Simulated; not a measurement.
Total energies of C3H9NSi, SMILES `C=CCN[SiH3]`.

```xyz
14

C    -0.279   -2.352   -1.052
C     0.027   -1.073   -0.893
C     0.520   -0.478    0.388
N    -0.330    0.587    0.888
Si   -0.042    2.254    0.600
H    -0.168   -3.062   -0.238
H    -0.645   -2.740   -1.996
H    -0.102   -0.377   -1.720
H     1.524   -0.062    0.237
H     0.627   -1.269    1.140
H    -1.280    0.288    1.049
H     1.342    2.578    1.039
H    -0.149    2.686   -0.828
H    -1.043    3.020    1.386
```

Charge 0, multiplicity 1. Geometry: relaxed with PBE0-D4/def2-TZVP. It is one conformer, not always the lowest. Basis def2-TZVPP.

RPA on PBE orbitals: Hartree–Fock energy of these orbitals -462.23742 Eh, correlation -1.42754 Eh (frozen core).

```tsv
functional	energy without D4 (Eh)	D4 term (kJ/mol)
LDA (SPW92)	-461.28554	–
PBE	-463.64682	-27.2
revPBE	-463.91951	-88.7
BLYP	-463.94787	-60.1
r2SCAN	-463.90238	-7.1
B97M-V	-463.95779	–
PBE0	-463.70064	-23.0
B3LYP	-464.07140	-43.4
r2SCANh	-463.89380	-7.5
r2SCAN0	-463.88205	-8.2
HSE06 (plane-wave form)	-463.68354	-21.3
BHLYP	-463.93243	-31.1
CAM-B3LYP	-463.95165	-23.1
LC-ωPBE	-463.83519	–
ωB97X-V	-463.94165	–
ωB97M-V	-463.92475	–
B2PLYP	-463.76032	–
PBE-QIDH	-463.59219	–
```

B3LYP takes the VWN-RPA correlation (the form of Gaussian; ORCA's B3LYP/G). HSE06 is the plane-wave form, built on full-range PBE exchange. The double hybrids freeze the cores in their second-order part.

LC-ωPBE has ω = 0.4 bohr⁻¹.

Wall-clock times of runs on this molecule (14 atoms): LC-wPBE/def2-TZVPP single point, 3.5 s; PBE0-D4/def2-TZVPP single point, 4.2 s; wB97X-V/def2-TZVPP single point, 11 s; wB97M-V/def2-TZVPP single point, 16 s; PBE0-D4/def2-TZVP relaxation, 67 s; PBE0-D4/def2-TZVP vibrational analysis, 4.2 min. They ran on 4 threads (processor not recorded). The program was a development build.
